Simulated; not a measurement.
A set of 12 reactions (isomerisation), with CCSD(T)/CBS values in kJ/mol:

| reaction | ΔE |
| --- | --- |
| `c1ccccc1` → `C#CC1C=C1C` | 406.8 |
| `NCB(O)O` → `OBNCO` | 92.1 |
| `FC[CH2][GeH2][F]` → `[CH3][GeH2][CH](F)F` | 118.3 |
| `C=C[SiH](Cl)N[SiH2]Cl` → `C=C[SiH2]N[SiH](Cl)Cl` | 7.7 |
| `N[Si](O)([AlH2])[SiH3]` → `[AlH2][NH][SiH2]O[SiH3]` | -232.6 |
| `C1[O][GaH][S]1` → `[OH][Ga]1[CH2][S]1` | 30.7 |
| `N[CH2][GeH2][SiH3]` → `[NH2][GeH2][CH2][SiH3]` | -81.7 |
| `[SiH3][GeH]([Cl])[BH]Cl` → `ClB(Cl)[SiH2][GeH3]` | -11.2 |
| `C[SiH](Br)Br` → `BrC[SiH2]Br` | 162.2 |
| `[BH2][GeH2][O][SiH2]F` → `BO[SiH2][GeH2][F]` | -12.2 |
| `C[Si](F)([SiH3])S` → `C[SiH2]S[SiH2]F` | -61.6 |
| `C/N=C(\C)S` → `C/C(S)=C/N` | -14.9 |

Isolated molecules relaxed with PBE0-D4/def2-TZVP; ΔE leaves out vibrations. CBS: MP2 limit from def2 TZ/QZ plus the TZ coupled-cluster correction, frozen cores. This one scheme is used for every species. Double bonds are as drawn, so ΔE can hold a change between cis and trans. DFT in def2-TZVPP. For Br, Ga, Ge outer-core shells are correlated without core-valence functions, which leaves a few kJ/mol of doubt a bond. Scalar relativity is left out up to krypton. Each species was taken in one conformer, which may not be the lowest.

(1) Give the mean, mean absolute and largest difference (level minus CCSD(T)/CBS, kJ/mol) for: PBE-D4, r2SCAN-D4, ωB97M-V, B2PLYP, PBE, r2SCAN, PBE0, HF/def2-TZVPP, SCS-MP2/def2-TZVPP, CCSD(T)/def2-TZVPP, MP2/def2-QZVPP, HF/CBS(def2), MP2/CBS(def2), CCSD/CBS(def2). (An estimate is asked.)

The largest T1 diagnostic in the set is 0.016, for `C1[O][GaH][S]1` (customary mark 0.02).

CCSD(T)/CBS is a level of theory with its own doubt, and the functionals carry their triple-zeta basis error, so these figures describe this set and don't rank the functionals.

## Answers

(1) The calculation gave: 
```
             level  mean  mean absolute  largest
            PBE-D4   3.0           13.8     51.2
         r2SCAN-D4   2.1            7.3     18.7
           ωB97M-V  -0.9            3.3     10.4
            B2PLYP  -0.5            3.8     -8.9
               PBE   2.6           13.3     50.0
            r2SCAN   2.0            7.2     17.8
              PBE0   3.4           10.2     33.5
     HF/def2-TZVPP   0.0           10.7    -41.9
SCS-MP2/def2-TZVPP  -3.0            5.9    -23.4
CCSD(T)/def2-TZVPP  -0.4            2.4     -5.6
    MP2/def2-QZVPP  -1.7            5.9    -17.9
      HF/CBS(def2)  -0.3           11.7    -46.9
     MP2/CBS(def2)  -1.5            6.3    -15.5
    CCSD/CBS(def2)  -0.1            2.0     -5.6
```

Wall-clock times of runs on species here (7 to 14 atoms): PBE-D4/def2-TZVPP single point (24 runs), 0.85 to 6 s each on 2 to 4 threads, plus one NVIDIA H100 GPU for 4 of the runs; B97M-V/def2-TZVPP single point (6 runs), 4.9 to 17 s each on 2 to 4 threads; PBE0-D4/def2-TZVP relaxation (24 runs), 8.5 s to 2.6 min each on 2 to 4 threads, plus one NVIDIA H100 GPU for 5 of the runs; CCSD(T)/def2-TZVPP single point (24 runs), 3.5 s to 6.8 min each on 2 to 4 threads, plus one NVIDIA H100 GPU for 6 of the runs. They ran on various AMD EPYC, Arm Neoverse and Intel Xeon processors (where recorded). Some hosts and some GPUs were shared with other jobs. The program was a development build.
